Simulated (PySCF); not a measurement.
```xyz
24

C     -0.7304     1.1490     0.6606
C      0.4867     1.3811    -0.3813
B     -0.5310    -1.5681     0.4143
B      1.0339    -0.9247     1.0017
B     -1.0300     0.8827    -1.0065
B      0.8657     0.8223     1.1947
B     -0.4991    -0.2426     1.5993
B      0.8085    -1.3126    -0.7323
B     -0.8616    -0.8644    -1.1992
B      0.5024     0.2074    -1.6032
B      1.6651     0.1704    -0.2532
B     -1.6617    -0.2056     0.2493
H     -1.1856     2.0453     1.0772
H      0.7560     2.4156    -0.5849
H     -0.9259    -2.6550     0.7246
H      1.7680    -1.5354     1.7232
H     -1.6840     1.6905    -1.5906
H      1.3678     1.5933     1.9530
H     -0.8963    -0.2352     2.7257
H      1.3946    -2.2125    -1.2617
H     -1.4823    -1.4319    -2.0507
H      0.8677     0.5328    -2.6928
H      2.8053     0.4711    -0.4429
H     -2.8340    -0.1735     0.4757
```

Charge 0, multiplicity 1.

Q: Give the Mulliken and meta-Löwdin atomic charges from PBE0-D3(BJ)/def2-SVP // B3LYP-D3(BJ)/def2-SVP (PySCF 2.14.0).

A: 
| atom | Mulliken (e) | meta-Löwdin (e) |
|---|---|---|
| C1 | -0.15 | -0.01 |
| C2 | -0.15 | -0.01 |
| B3 | 0.00 | -0.11 |
| B4 | -0.02 | -0.12 |
| B5 | 0.08 | -0.02 |
| B6 | 0.08 | -0.02 |
| B7 | 0.06 | -0.07 |
| B8 | 0.00 | -0.11 |
| B9 | -0.02 | -0.12 |
| B10 | 0.06 | -0.07 |
| B11 | 0.06 | -0.07 |
| B12 | 0.06 | -0.07 |
| H13 | 0.11 | 0.17 |
| H14 | 0.11 | 0.17 |
| H15 | -0.05 | 0.04 |
| H16 | -0.06 | 0.05 |
| H17 | 0.00 | 0.05 |
| H18 | 0.00 | 0.05 |
| H19 | -0.02 | 0.05 |
| H20 | -0.05 | 0.04 |
| H21 | -0.06 | 0.05 |
| H22 | -0.02 | 0.05 |
| H23 | -0.02 | 0.05 |
| H24 | -0.02 | 0.05 |
